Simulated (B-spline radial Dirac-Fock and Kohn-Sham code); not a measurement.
**Internal conversion coefficients of Rf at 32 keV**

Z = 104 (rutherfordium), transition energy 32 keV. Model: a Dirac-Hartree-Slater potential of the neutral atom with a Latter tail (no hole, which puts coefficients of high multipoles low close above an edge), finite nucleus with surface currents. Program: a radial B-spline solver. The K shell is not open to conversion at this energy. Subshells that would emit electrons below 1 keV are left out.

```
subshell  electron energy (keV)      E1    E2      E3        E4      M1
      L2                   1.84   0.869  3450  171000  1.29e+06    44.5
      L3                   9.09    1.06  2740  146000  2.27e+06    1.06
      M1                  23.84   0.106  40.8    1570     32700    74.9
      M2                  24.26   0.159   977   86500  2.97e+06    12.3
      M3                  25.99   0.210   815   56900  1.71e+06   0.291
      M4                  26.66  0.0708  14.3    8820  4.15e+06  0.0426
      M5                  26.99  0.0815  6.32   16800  4.54e+06  0.0200
   total                           2.79  8760  561000  2.33e+07     167
```

Problem. For a pure E4 transition, what fraction of decays emits a photon?

Solution. 1/(1 + α) = 4.29e-08 with the total α = 2.33e+07; the total includes the outer subshells that are not listed.

Values without a named source are computed, but for edge energies of neutral atoms, which are taken from tables.
